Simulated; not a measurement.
Geometry optimisation, RKS B3LYP-D4/cc-pVDZ.

Input:

```yaml
crystal:
  periodic: [false, false, false]
  atoms:
    - { symbol: O, position_ang: [-0.86959, -2.69968, 0.55888] }
    - { symbol: Si, position_ang: [-0.54494, -1.49649, -0.28793] }
    - { symbol: C, position_ang: [0.29443, 0.1134, 0.11311] }
    - { symbol: O, position_ang: [-0.50083, 1.23784, 0.19767] }
    - { symbol: O, position_ang: [1.42199, 0.40492, -0.56886] }
    - { symbol: H, position_ang: [-1.17938, 1.12004, 0.87001] }
    - { symbol: H, position_ang: [1.37833, 1.31997, -0.88287] }
basis:
  gaussian: { orbitals: cc-pVDZ }
hamiltonian:
  xc: b3lyp
  dispersion: d4
relax:
  f_tol: 0.015
  max_steps: 40
```

Command:

```bash
$ dft run input.yaml --threads 1 --pin off --max-ram 2048MiB --backend cpu --events-out ev --progress --plain --runs-dir out
```

Problem. Where does it end, and by what steps?

Solution. The run converged. After 26 steps the energy has fallen by 2.598 eV; H6 moved furthest, 1.61 Å. Parted: O4–H6. Joined: O1–H6.

```
step  energy less start (eV)  largest force component (eV/Å)  accepted
   0                  0.0000                           2.768       yes
   1                 -0.2559                           1.995       yes
   2                 -0.4905                           2.328       yes
   3                 -0.6541                           1.186       yes
   4                 -0.7144                           1.259       yes
   5                 -0.7393                           0.538       yes
   6                 -0.8262                           0.241       yes
   7                 -0.8528                           0.257       yes
   8                 -0.8830                           1.794       yes
   9                 -1.0316                           1.084       yes
  10                 -1.2296                           0.889       yes
  11                 -1.4358                           0.895       yes
  12                 -1.6559                           1.104       yes
  13                 -1.7554                           1.985       yes
  14                 -1.7940                           4.008       yes
  15                 -1.8370                           3.916       yes
  16                 -2.2371                           1.017       yes
  17                 -2.4213                           0.939       yes
  18                 -2.5637                           0.455       yes
  19                 -2.5322                           2.178        no
  20                 -2.5929                           0.219       yes
  21                 -2.5971                           0.127       yes
  22                 -2.5981                           0.038       yes
  23                 -2.5984                           0.034       yes
  24                 -2.5985                           0.027       yes
  25                 -2.5984                           0.027        no
  26                 -2.5985                           0.013       yes
```

```xyz
7
Properties=species:S:1:pos:R:3
O -1.435 -1.409 0.753
Si -0.210 -1.689 -0.358
C 0.360 0.260 -0.218
O -0.241 1.022 0.523
O 1.406 0.664 -0.963
H -1.423 -0.465 1.040
H 1.543 1.617 -0.777
```

The run took 2.2 min on 1 thread of Intel(R) Xeon(R) Processor @ 2.70GHz, with other jobs on the host, peak memory 0.17 GiB.
